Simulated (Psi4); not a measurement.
Psi4 was given this input:
```
memory 2 GB

molecule {
1 1
  C    -0.00223143    1.21625181   -0.23715729
  O     0.06253569   -0.00293426    0.54553241
  C     0.01855330   -1.21299750   -0.25260614
  H     0.03713273    2.06033938    0.44988519
  H     0.87422661    1.24376925   -0.88384307
  H    -0.90875310    1.26332016   -0.84164350
  H     0.07242889   -2.06495723    0.42365030
  H    -0.88709609   -1.26787824   -0.85774070
  H     0.89528349   -1.21728810   -0.89949420
  H    -0.68143921   -0.01335695    1.18350721
}

set basis 6-31g*
set cc_type df
set mp2_type df
set scf_type df

energy('ccsd(t)')
print_variables()
```

Q: What does this run give for the coupled-cluster correlation energy (without the perturbative part), total energy, number of basis functions, nuclear repulsion energy?

A: 
```json
{
 "coupled-cluster correlation energy (without the perturbative part)": "-0.4834 Eh",
 "total_energy": "-154.8707 Eh",
 "number_of_basis_functions": "59",
 "nuclear_repulsion_energy": "91.1915 Eh"
}
```
